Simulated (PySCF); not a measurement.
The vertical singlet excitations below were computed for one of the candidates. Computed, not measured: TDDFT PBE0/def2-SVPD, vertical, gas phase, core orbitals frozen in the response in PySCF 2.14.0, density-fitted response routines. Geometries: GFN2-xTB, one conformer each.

```tsv
state	λ (nm)	f
S1	210.5	0.0005
S2	173.9	0.041
S3	158.8	0.0034
S4	158.4	0.0094
S5	155.5	0.0013
S6	152.9	0.091
```

Problem. Which structure fits?
A. `C=CC(=O)O[SiH2][SiH3]`
B. `O=C(C)C#CC#C`
C. `CC(C)OC(=O)[SiH3]`
D. `CCCC(=O)O[SiH3]`

Solution. D. Its S1, at 5.89 eV, is the highest among the candidates; the nearest of the others has S1 at 5.05 eV. S1 is HOMO→LUMO (97%). S1 has the pattern of n→π* at C=O. At the same level the other candidates give, for their lowest levels:
- `CC(C)OC(=O)[SiH3]`: 245 nm (f 0.003); 177 nm (f 0.004); 172 nm (f 0.056); 169 nm (f 0.003); 167 nm (f 0.211); T1 4.37 eV; HOMO -7.68, LUMO -0.60 eV
- `C#CC#CC(C)=O`: 342 nm (f 0.000); 315 nm (f 0.000); 274 nm (f 0.072); 244 nm (f 0.000); 215 nm (f 0.006); T1 3.12 eV; HOMO -7.86, LUMO -2.45 eV
- `C=CC(=O)O[SiH2][SiH3]`: 256 nm (f 0.000); 214 nm (f 0.000); 201 nm (f 0.096); 193 nm (f 0.414); 186 nm (f 0.043); T1 3.82 eV; HOMO -8.10, LUMO -1.71 eV

The values belong to the conformer `[CH3:1][CH2:2][CH2:3][C:4](=[O:5])[O:6][SiH3:7]`: C1–C2–C3–C4 180°, C2–C3–C4–O5 0°, C3–C4–O6–Si7 180°.
Triplets come from the Tamm–Dancoff approximation.

Timing: 4 timed runs behind this (TDDFT PBE0/def2-SVPD; inputs of 11 to 17 atoms) needed 25 to 92 s of wall time each, on one thread of various Arm Neoverse processors. The hosts were shared with other jobs, which can slow a run.
